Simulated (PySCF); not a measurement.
Choosing a molecule for a target property.

Each SMILES stands for a single optimised conformer of the isolated species, non-relativistic unless stated; the electronic structure was computed with PySCF and density fitting.

The conformers computed, where there is a choice (atom-mapped SMILES and torsion angles):
- `[CH3:1][O:2][C:3]1=[CH:4][C@@H:5]([O:6][CH3:7])[CH:8]=[CH:9][O:10]1`: C1–O2–C3–C4 174°, C4–C5–O6–C7 -71°
- `[F:1][SiH2:2][CH:3]([Cl:4])[Cl:5]`: F1–Si2–C3–Cl4 67°
- `[CH3:1][C:2]1=[CH:3][P@:4](=[S:5])([C:6]([F:7])=[C:8]([F:9])[F:10])[CH:11]=[CH:12]1`: C3–P4–C6–F7 -129°
- `[CH3:1][O:2][CH2:3][C:4]([CH3:5])([CH3:6])[CH3:7]`: C1–O2–C3–C4 180°, O2–C3–C4–C5 -60°
- `[CH3:1][CH2:2][CH2:3][NH:4][CH3:5]`: C1–C2–C3–N4 174°, C2–C3–N4–C5 178°
- `[CH3:1][CH:2]([CH3:3])[O:4][CH:5]([CH3:6])[CH3:7]`: C1–C2–O4–C5 -86°, C2–O4–C5–C6 153°
- `[F:1][C:2]([F:3])([F:4])[C+:5]1[CH:6]=[CH:7][CH2:8][CH2:9]1`: F1–C2–C5–C6 -121°

Question: Wanted: HOMO–LUMO gap between 5 eV and 8 eV (PBE0/pcSseg-1) and smallest rotational constant below 0.9 GHz (GFN2-xTB), at GFN2-xTB geometries. Which candidate meets both?
A. `CC(C)OC(C)C`
B. `N(C)CCC`
C. `FC(F)(F)[C+]1C=CCC1`
D. `F[SiH2]C(Cl)Cl`
E. `COC1=C[C@@H](OC)C=CO1`
F. `[P@@]1(=S)(C(F)=C(F)F)C=C(C)C=C1`
G. `COCC(C)(C)C`

Answer: E. Computed values:
| species | HOMO–LUMO gap | smallest rotational constant |
| --- | --- | --- |
| [P@@]1(=S)(C(F)=C(F)F)C=C(C)C=C1 | 4.37 eV | 0.473 GHz |
| FC(F)(F)[C+]1C=CCC1 | 5.63 eV | 1.022 GHz |
| COC1=C[C@@H](OC)C=CO1 | 6.56 eV | 0.701 GHz |
| N(C)CCC | 7.84 eV | 1.960 GHz |
| F[SiH2]C(Cl)Cl | 8.05 eV | 1.165 GHz |
| CC(C)OC(C)C | 8.52 eV | 1.364 GHz |
| COCC(C)(C)C | 8.72 eV | 1.526 GHz |

Cost: 7 timed runs behind this (PBE0/pcSseg-1 NMR shielding; inputs of 8 to 21 atoms) needed 9 s to 3.4 min of wall time each (median 24 s), on one thread of Arm Neoverse N1 (where recorded). Some hosts were shared, so the times are rough.
